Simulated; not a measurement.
Input:

Input:
```yaml
crystal:
  periodic: [false, false, false]
  atoms:
    - {symbol: F, position_ang: [-0.59245173, 1.08365604, 0.04027129]}
    - {symbol: C, position_ang: [0.00000000, -0.00000000, 0.00000000]}
    - {symbol: F, position_ang: [-0.64286993, -1.05424444, -0.04709727]}
    - {symbol: F, position_ang: [1.23532166, -0.02941160, 0.00682598]}
basis:
  gaussian:
    orbitals: def2-TZVPD
hamiltonian:
  xc: {name: HSE06}
total_charge: 1
output: {forces: true}
```

Q: Predict the final energy.

A: -337.05016 Eh (HSE06/def2-TZVPD). The basis has 157 functions.
